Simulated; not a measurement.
Ac XXI, 69 electrons, occupied as [Xe] 4f14 5d1. All-electron calculation, Dirac Kohn-Sham, PBE, spin-unpolarised, spherical densities, point nucleus; open shells are shared between the two j in proportion to 2j + 1. Program: a radial shooting solver on a logarithmic mesh with Libxc functionals.

Radial electron density D(r) = 4 pi r^2 rho(r):

```
   r/bohr * D(r) (the largest magnitude, 170, reaches the edge; | marks zero)
  0.00165 |           *
 0.002148 |               *
  0.00282 |                     *
 0.003672 |                           *
 0.004819 |                                  *
 0.006275 |                                       *
 0.008237 |                                           *
  0.01073 |                                           *
  0.01408 |                                        *
  0.01833 |                                      *
  0.02406 |                                        *
  0.03133 |                                               *
  0.04113 |                                                      *
  0.05355 |                                                    *
  0.07029 |                                            *
  0.09153 |                                             *
   0.1201 |                                                    *
   0.1564 |                                             *
   0.2053 |                                *
   0.2674 |                                  *
   0.3509 |                                  *
    0.457 |                    *
   0.5998 |          *
    0.781 |     *
    1.025 | *
    1.335 *
    1.752 *
    2.282 *
```

D(r) has 4 maxima, at r = 0.00936, 0.0442, 0.123, 0.309 bohr, and minima at 0.0189, 0.0780, 0.221 bohr, inside which lie 2.06, 10.91, 30.17 electrons.

Time and hardware: the calculation behind this took 0.21 s (wall time) on one thread (processor not recorded).
